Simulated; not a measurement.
C₆H₉Br₃MnN₃⁻ (relaxed from a model of mer-[MnBr3(NCMe)3]-, whose bonding it doesn't keep). Charge -1, multiplicity 6. Geometry PBE-D4/def2-SVP, basis def2-TZVP.

```xyz
22

Mn    1.523    0.429    0.281
Br   -0.456    1.362   -0.933
Br    2.097   -1.928    0.019
Br    1.602    1.425    2.552
N    -1.940   -3.431   -3.955
C    -1.654   -2.911   -2.943
C    -1.301   -2.268   -1.688
H    -1.332   -1.161   -1.779
H    -0.266   -2.528   -1.376
H    -2.001   -2.576   -0.885
N     3.102    1.815   -0.713
C     2.641    2.862   -0.448
C     1.962    4.075   -0.039
H     1.800    3.996    1.059
H     0.967    4.088   -0.534
H     2.543    4.984   -0.292
N    -3.251   -2.675    1.880
C    -2.322   -1.960    1.931
C    -1.167   -1.079    1.966
H    -1.300   -0.231    1.259
H    -0.248   -1.626    1.660
H    -0.999   -0.659    2.976
```

```json
{"run": "A", "HOMO (eV)": "-2.70", "LUMO (eV)": "0.46"}
{"run": "B", "HOMO (eV)": "-3.84", "LUMO (eV)": "1.43"}
{"run": "C", "HOMO (eV)": "-6.08", "LUMO (eV)": "3.57"}
{"run": "D", "HOMO (eV)": "-2.20", "LUMO (eV)": "0.04"}
{"run": "E", "HOMO (eV)": "-2.38", "LUMO (eV)": "-0.36"}
{"run": "F", "HOMO (eV)": "-5.10", "LUMO (eV)": "2.49"}
```

Single mean-field runs in def2-TZVP are fitted with def2-universal-jkfit. In the sextet geometry the species has come apart into loosely held pieces.

HOMO and LUMO are taken over both spins.

Task: The runs used CAM-B3LYP, LDA (SPW92), PBE, PBE0, r2SCAN, ωB97X-V. Estimate which is which.

Result: A r2SCAN (0 % exact exchange); B PBE0 (25 % exact exchange); C ωB97X-V (range-separated); D PBE (0 % exact exchange); E LDA (SPW92) (0 % exact exchange); F CAM-B3LYP (range-separated). Exact exchange lowers occupied and raises empty levels; among semilocal functionals meta-GGAs tend to open the gap a little, and such runs are hard to tell apart. The gap grows from 2.02 eV (LDA (SPW92)) to 9.66 eV (ωB97X-V).

Time and hardware: 6 timed runs behind this (inputs of 22 atoms) took 6 to 22 s of wall time each (median 12 s), on one NVIDIA H100 GPU, with 2 threads of AMD EPYC 7R13. Among them: PBE-D4/def2-TZVP single point, 7.5 s; wB97X-V/def2-TZVP single point, 13 s. Launch command: `dft run in.yaml --threads 2 --pin off --events-out ev --progress --plain --max-ram 32768MiB --backend cuda --devices 0, --max-vram 18GiB`. This isn't a like-for-like benchmark. The hosts and some GPUs were shared, and the program was a development build.
